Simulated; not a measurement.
The numbers below are computed, except where a source is named.
Am+, configuration [Rn] 5f7 7s1. Code: a radial shooting solver on a logarithmic mesh with Libxc functionals. Model: scalar-relativistic Kohn-Sham, BLYP, spin-polarised, spherical densities, finite nucleus; open shells are filled with parallel spins first (spin-orbit coupling, left out, can overturn this in heavy ions); Fermi nuclear charge, rms radius 5.9048 fm.

Radial electron density D(r) = 4 pi r^2 rho(r):

r (bohr)  D(r) (e/bohr)  spin D(r)
0.001888          55.19    0.00114
0.0026            76.28    0.00149
0.00358           100.1    0.00180
0.004931          122.4    0.00189
0.006736          136.4    0.00157
0.009276          137.3   0.000715
0.01277           126.8  -0.000329
0.01759           121.9  -0.000587
0.02423           142.8   0.000583
0.03336           179.3    0.00110
0.04558           184.7   -0.00146
0.06277           154.3     0.0101
0.08644           160.6      0.113
0.119             181.5      0.460
0.1639            131.8       1.12
0.224             119.2       1.52
0.3084            127.7      0.749
0.4247            67.98    0.00979
0.5849            44.23       2.07
0.8055            34.74       5.49
1.1               19.23       5.96
1.515             11.10       3.52
2.087             4.793       1.37
2.874             1.397      0.665
3.958            0.4234      0.361
5.407            0.1045      0.103
7.446          0.009929    0.00992
10.25         0.0002413   0.000241

D(r) has 4 maxima, at r = 0.00803, 0.0404, 0.113, 0.278 bohr, and minima at 0.0164, 0.0713, 0.199 bohr, inside which lie 1.83, 10.80, 30.13 electrons.

Timing: the calculation behind this took 0.37 s of wall time on one thread (processor not recorded).
